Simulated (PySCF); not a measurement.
Two-dimensional NMR puzzle

Compound of formula C$_{7}$H$_{7}$BO$_{2}$. Correlations simulated from computed shifts and the bond graph:

HSQC (one-bond C–H):
```
  δH     δC
7.88  134.2
7.42  133.2
7.40  130.5
7.27  123.0
5.14   76.3
```

COSY cross peaks (H two or three bonds apart, from the bond graph; peaks can be absent where the dihedral angle is near 90°):
```
  δH    δH
7.88  7.40
7.42  7.40
7.42  7.27
```

HMBC (two and three bonds, from the bond graph):
```
  δH                                δC
7.88        158.5, 133.2, 132.9, 130.5
7.42        158.5, 134.2, 130.5, 123.0
7.40        134.2, 133.2, 132.9, 123.0
7.27  158.5, 133.2, 132.9, 130.5, 76.3
5.14               158.5, 132.9, 123.0
```

Carbons without hydrogens: δ 158.5, 132.9.

[PySCF: shieldings: GIAO PBE/pcSseg-1; geometry: PBE0-D3(BJ)/def2-SVP; no solvent model; a single conformation; equivalent nuclei averaged; non-relativistic Hamiltonian]

Chemical shifts δ = σref − σ; TMS for ¹H (σ = 31.20 ppm), ¹³C (σ = 180.03 ppm), all at this level.

Exchangeable hydrogens are left out of these lists.

Task: Work out the connectivity.

Result: `OB1OCc2ccccc21`.

Atom-mapped SMILES (the numbers label the heavy atoms): `[OH:1][B:2]1[O:3][CH2:4][c:5]2[cH:6][cH:7][cH:8][cH:9][c:10]21`. Hydrogens are named by the atom that carries them.

- δC 158.5 is C5, a substituted aromatic carbon.
- δC 134.2 is C9, an aromatic CH (δH 7.88).
- δC 133.2 is C7, an aromatic CH (δH 7.42).
- δC 132.9 is C10, a substituted aromatic carbon.
- δC 130.5 is C8, an aromatic CH (δH 7.40).
- δC 123.0 is C6, an aromatic CH (δH 7.27).
- δC 76.3 is C4, an sp3 CH2 bonded to O, on an aromatic ring (δH 5.14).
- HMBC from δH 7.88 reaches the proton-free carbons C5, C10.
- HMBC from δH 7.42 reaches the proton-free carbon C5.
- HMBC from δH 7.40 reaches the proton-free carbon C10.
- HMBC from δH 7.27 reaches the proton-free carbons C5, C10.
- COSY links 7.88–7.40, 7.42–7.40, 7.42–7.27.

This is the structure that produced the data.

OH/NH shifts are gas-phase values; hydrogen bonding in solution moves them, usually downfield. A carbon bonded to boron is broadened by the quadrupolar boron nucleus and is often missing from a measured spectrum. Shifts are as computed. Against solution values, carbons near 30 ppm lie about +2 ppm off and those near 130 ppm about +2 ppm. Of 1211 compounds with measured shifts, 218 miss one by over three times the rms of a fit or turn the order of signals round; such compounds aren't used in these exercises.

The PBE/pcSseg-1 NMR shielding run behind this (17 atoms in its input) took 44 s on one thread (processor not recorded).
